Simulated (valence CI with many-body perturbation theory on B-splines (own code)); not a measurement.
## Es⁹⁴⁺: electric-dipole lines

Calculated by valence CI with perturbative core correlation (CI+MBPT): three valence electrons over a frozen Dirac-Fock core [He], radial functions for each j: 11 s, 11 p, 9 d, 7 f, 5 g, 2 h, 1 i, with the one-electron correlation potential Σ1 (screened to all orders), the two-electron term Σ2, the three-electron term Σ3, Breit, model QED; selected single and double excitations, second order for the rest (own B-spline code, finite nucleus).

No measured spectrum was set against this ion. As an estimate, large intervals hold to a few tenths of a per cent, small ones and those within an open d or f shell to about a per cent.

Lines 1 to 50 of 237 in falling wavelength, among levels below 30509 eV, chosen from the strongest by gf and those to the six lowest levels. Wavelengths and rates use the calculated energies. Electric multipoles are in the length gauge, E1 and E2 with the static RPA response of the core. Weak lines are less certain than strong ones. Lines between different terms over intervals too small for the method are left out, as are lines whose strength nearly cancels. The highest levels of a list are the least certain.

Levels are named by their leading jj configuration (3d3/2^4 stands for four electrons in 3d with j = 3/2), which in mixed levels can hold well under half, so a name can repeat and another be missing. Letters in brackets count levels of one name in rising energy.

```
λ vac (Å)                          Upper                          Lower   A (s⁻¹)  S (a.u.)
    63.11             (2s^2 4f5/2) J=5/2             (2s^2 4d3/2) J=3/2  7.86e+10  5.85e-02
    60.59             (2s^2 4d5/2) J=5/2             (2s^2 4p3/2) J=3/2  1.62e+11  1.07e-01
    25.89         (2s 2p3/2 3d5/2) J=7/2     (2s 2p3/2 3p3/2) J=5/2 [a]  3.92e+11  2.69e-02
    25.87         (2s 2p1/2 3d5/2) J=7/2         (2s 2p1/2 3p3/2) J=5/2  4.64e+11  3.17e-02
    25.84     (2s 2p1/2 3d5/2) J=5/2 [a]     (2s 2p1/2 3p3/2) J=3/2 [a]  4.83e+11  2.47e-02
    25.76         (2s 2p3/2 3d5/2) J=9/2         (2s 2p3/2 3p3/2) J=7/2  4.94e+11  4.17e-02
    25.43             (2s^2 3d5/2) J=5/2             (2s^2 3p3/2) J=3/2  5.34e+11  2.60e-02
    21.01          (2p1/2^2 2p3/2) J=3/2         (2s 2p1/2 2p3/2) J=5/2  1.46e+11  2.68e-03
    16.70     (2s 2p1/2 4d3/2) J=3/2 [b]     (2s 2p1/2 4p1/2) J=1/2 [b]  3.42e+12  3.15e-02
    16.63         (2s 2p1/2 4d3/2) J=1/2     (2s 2p1/2 4p1/2) J=1/2 [b]  5.35e+12  2.43e-02
    16.44             (2s^2 4d3/2) J=3/2             (2s^2 4p1/2) J=1/2  6.41e+12  5.62e-02
    16.40     (2s 2p1/2 4d3/2) J=3/2 [a]     (2s 2p1/2 4p1/2) J=1/2 [a]  6.38e+12  5.55e-02
    16.39         (2s 2p1/2 4d3/2) J=5/2         (2s 2p1/2 4p1/2) J=3/2  6.41e+12  8.36e-02
    16.24     (2s 2p1/2 4d3/2) J=3/2 [b]         (2s 2p1/2 4p1/2) J=3/2  2.96e+12  2.50e-02
    16.14     (2s 2p1/2 4p3/2) J=3/2 [b]        (2s 2p1/2 4s) J=1/2 [b]  4.37e+12  3.62e-02
    16.11         (2s 2p1/2 4p3/2) J=1/2        (2s 2p1/2 4s) J=1/2 [b]  6.95e+12  2.87e-02
    15.94     (2s 2p1/2 4p3/2) J=3/2 [a]        (2s 2p1/2 4s) J=1/2 [a]  8.01e+12  6.40e-02
    15.92             (2s^2 4p3/2) J=3/2                (2s^2 4s) J=1/2  8.17e+12  6.51e-02
    15.89         (2s 2p1/2 4p3/2) J=5/2            (2s 2p1/2 4s) J=3/2  8.13e+12  9.66e-02
    15.86     (2s 2p1/2 4p3/2) J=3/2 [b]            (2s 2p1/2 4s) J=3/2  3.69e+12  2.90e-02
    7.001     (2s 2p1/2 3d3/2) J=3/2 [b]     (2s 2p1/2 3p1/2) J=1/2 [b]  1.13e+13  7.65e-03
    6.841     (2s 2p3/2 3d3/2) J=5/2 [a]     (2s 2p3/2 3p1/2) J=3/2 [a]  9.71e+12  9.20e-03
    6.837     (2s 2p3/2 3d3/2) J=5/2 [b]     (2s 2p3/2 3p1/2) J=3/2 [b]  1.89e+13  1.79e-02
    6.828     (2s 2p3/2 3d3/2) J=5/2 [a]         (2s 2p3/2 3p1/2) J=5/2  1.11e+13  1.05e-02
    6.814     (2s 2p3/2 3d3/2) J=3/2 [b]         (2s 2p3/2 3p1/2) J=1/2  1.14e+13  7.10e-03
    6.802             (2s^2 3d3/2) J=3/2             (2s^2 3p1/2) J=1/2  2.05e+13  1.27e-02
    6.801     (2s 2p3/2 3d3/2) J=3/2 [a]     (2s 2p3/2 3p1/2) J=3/2 [a]  1.68e+13  1.05e-02
    6.794          (2p1/2^2 3d3/2) J=3/2          (2p1/2^2 3p1/2) J=1/2  2.13e+13  1.32e-02
    6.792         (2s 2p3/2 3d3/2) J=7/2         (2s 2p3/2 3p1/2) J=5/2  2.09e+13  2.59e-02
    6.778      (2p1/2 2p3/2 3d3/2) J=5/2  (2p1/2 2p3/2 3p1/2) J=3/2 [a]  1.63e+13  1.50e-02
    6.767     (2s 2p1/2 3d3/2) J=3/2 [a]     (2s 2p1/2 3p1/2) J=1/2 [a]  2.03e+13  1.24e-02
    6.767  (2p1/2 2p3/2 3p3/2) J=3/2 [a]     (2p1/2 2p3/2 3s) J=3/2 [b]  1.61e+13  9.85e-03
    6.764      (2p1/2 2p3/2 3d3/2) J=7/2      (2p1/2 2p3/2 3p1/2) J=5/2  2.04e+13  2.50e-02
    6.759     (2s 2p3/2 3d3/2) J=1/2 [a]     (2s 2p3/2 3p1/2) J=3/2 [a]  2.19e+13  6.68e-03
    6.751         (2s 2p1/2 3d3/2) J=5/2         (2s 2p1/2 3p1/2) J=3/2  2.13e+13  1.94e-02
    6.745      (2p1/2 2p3/2 3d3/2) J=3/2      (2p1/2 2p3/2 3p1/2) J=1/2  1.19e+13  7.22e-03
    6.735  (2p1/2 2p3/2 3p3/2) J=1/2 [a]         (2p1/2 2p3/2 3s) J=1/2  1.91e+13  5.75e-03
    6.732     (2s 2p1/2 3p3/2) J=3/2 [b]        (2s 2p1/2 3s) J=1/2 [b]  1.64e+13  9.88e-03
    6.730     (2s 2p3/2 3p3/2) J=3/2 [a]        (2s 2p3/2 3s) J=3/2 [a]  2.45e+13  1.47e-02
    6.716         (2s 2p1/2 3p3/2) J=1/2        (2s 2p1/2 3s) J=1/2 [b]  2.50e+13  7.46e-03
    6.713      (2p1/2 2p3/2 3p3/2) J=7/2         (2p1/2 2p3/2 3s) J=5/2  3.03e+13  3.62e-02
    6.695  (2p1/2 2p3/2 3p3/2) J=5/2 [a]     (2p1/2 2p3/2 3s) J=3/2 [a]  3.07e+13  2.73e-02
    6.695      (2p1/2 2p3/2 3d3/2) J=1/2      (2p1/2 2p3/2 3p1/2) J=1/2  1.96e+13  5.81e-03
    6.687     (2s 2p3/2 3p3/2) J=5/2 [b]        (2s 2p3/2 3s) J=3/2 [b]  2.93e+13  2.59e-02
    6.675          (2p1/2^2 3p3/2) J=3/2             (2p1/2^2 3s) J=1/2  2.15e+13  1.26e-02
    6.632         (2s 2p3/2 3p3/2) J=7/2            (2s 2p3/2 3s) J=5/2  3.26e+13  3.76e-02
    6.629     (2s 2p3/2 3p3/2) J=5/2 [a]        (2s 2p3/2 3s) J=3/2 [a]  1.37e+13  1.18e-02
    6.616  (2p1/2 2p3/2 3p3/2) J=5/2 [b]     (2p1/2 2p3/2 3s) J=3/2 [b]  9.62e+12  8.25e-03
    6.599     (2s 2p3/2 3p3/2) J=1/2 [a]        (2s 2p3/2 3s) J=3/2 [a]  2.74e+13  7.77e-03
    6.581     (2s 2p3/2 3p3/2) J=3/2 [b]        (2s 2p3/2 3s) J=3/2 [b]  1.49e+13  8.40e-03
```

The run behind this took 2.3 min of wall time on one thread of Arm Neoverse V2. The host was shared, so the time is rough.
